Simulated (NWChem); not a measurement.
# BNH3F3; SMILES of its parts FB(F)F.N

```xyz
8

B      0.0000     0.0000     0.2228
F      1.1174    -0.7374     0.5466
F     -1.1973    -0.5990     0.5466
F      0.0799     1.3364     0.5466
N      0.0000     0.0000    -1.4792
H     -0.7814     0.5654    -1.8396
H     -0.0989    -0.9594    -1.8396
H      0.8803     0.3940    -1.8396
```
Atoms are numbered in this order, from 1.

Computed with NWChem. Coordinates come from a PBE-D3(BJ)/def2-SVP optimisation. Level PBE0/def2-SVP: energy and gradient; each run changes one setting, and changes count from the defaults (medium grid, exact Coulomb integrals, symmetry on).

| setting | size of the energy change (μHa) | largest change of a gradient component (μHa/bohr) |
|---|---|---|
| defaults | < 10 | < 30 |
| extra-fine grid | < 10 | < 30 |
| symmetry off | < 10 | other frame |
| Becke weights | < 10 | 200 |
